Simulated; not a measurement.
A barrier at the coupled-cluster level

Start structure (BN$_{2}$H$_{4}$F, singlet), relaxed at PBE0-D4/def2-TZVP:

B1  (-0.265, 0.302, -0.180)
N2  (1.117, 0.577, -0.156)
N3  (-0.861, -0.869, 0.330)
H4  (-0.354, -1.619, 0.761)
F5  (-1.077, 1.227, -0.733)
H6  (1.484, 1.430, -0.535)
H7  (1.808, -0.038, 0.229)
H8  (-1.853, -1.010, 0.285)
(Å)

The step: BN₂H₄F ([NH2][B]([NH2])[F]) → BNHF ([NH][B][F]) + NH₃ (still joined by a long B–N bond); bonds formed: N2–H4; bonds broken: N3–H4; bonds weakened to dative contacts: B1–N2. Program: an electronic-structure code. Basis: def2-TZVPP and def2-QZVPP. Cores are frozen in the correlated methods. Extrapolation: Hartree–Fock as exp(−7.88 √X), correlation as X^−2.97. Energies below are by CCSD(T) at an estimated basis limit (MP2 extrapolated from triple and quadruple zeta, plus CCSD(T) − MP2 in triple zeta).

**Question.** What are the electronic barrier and the energy of the step, from the start structure to the end structure? (An estimate is asked for; the value comes from the calculation.)

**Answer.** The calculation gives: Barrier 261.6 kJ/mol; step energy 203.0 kJ/mol (uphill); reverse barrier, their difference, 58.6 kJ/mol. Barrier and step energy count from the start structure, the reverse barrier from the end structure.

The saddle point: One imaginary mode of 1503i cm⁻¹.
```csv
pair,start (Å),saddle (Å),end (Å)
N2–H4,2.80,1.23,1.02
B1–N2,1.41,1.57,1.62
N3–H4,1.00,1.40,2.34
```

Zero-point energy (harmonic, PBE0-D4): ZPE is 158.6 kJ/mol at the start and 148.2 kJ/mol at the saddle, so the barrier goes from 261.6 to 251.2 kJ/mol.

First-order rate constant out of the start structure at 498 K by transition-state theory, with harmonic vibrational free energies alone and no tunnelling: ΔA‡ = 256.2 kJ/mol, so k = (kB T/h) exp(−ΔA‡/kB T) ≈ 10^-14 s⁻¹ (an order of magnitude at best: rotation, the number of equivalent paths and anharmonicity are left out).

No T1 diagnostic of these runs exceeds 0.014.

Labels in which every atom is bracketed show which atoms are joined, not bond orders.

For scale, one of the runs: CCSD(T)/def2-TZVPP, 180 basis functions, launched by `dft run in.yaml --threads 2 --pin off --events-out ev --progress --plain --max-ram 4352MiB`. Time: 17 s of wall clock on 2 CPU threads of an Intel Xeon 6975P-C; the host was shared. Peak host memory: 2 GiB.
